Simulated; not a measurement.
Final energies of [SnI]+ ([Sn+][I]) in kcal/mol relative to the state "singlet", each level at its own relaxed geometry (unnamed code in def2-TZVP with def2 ECPs; correlated levels with the program's default frozen cores; open shells unrestricted; singlets unrestricted at PBE, unrestricted at r2SCAN, unrestricted at B3LYP (VWN5), unrestricted at PBE0, restricted at CCSD(T)). A few starts can't show that the lowest structure is among them.

The multiplicity alone is fixed; the levels may sit in different spatial states of the open shells.

CCSD(T) started from a stationary point reached with PBE0/def2-TZVP with def2 ECPs, and so inherits that basin.

The structure taken as zero, at frozen-core CCSD(T)/def2-TZVP with def2 ECPs:

```xyz
2

Sn    -0.8268    -0.6859    -0.7255
I      0.8268     0.6859     0.7255
```
Charge +1, spin multiplicity 1.

| state | ends at CCSD(T) as | PBE | r2SCAN | B3LYP (VWN5) | PBE0 | CCSD(T) |
|---|---|---|---|---|---|---|
| triplet | bonds of the start (C∞v) | 61.6 | 59.0 | 57.8 | 58.2 | 57.9 |
| singlet | bonds of the start (C∞v) | 0.0 | 0.0 | 0.0 | 0.0 | 0.0 |

Frozen orbitals beyond the core potentials: 8. Spin–orbit coupling is left out, which matters for heavy atoms.
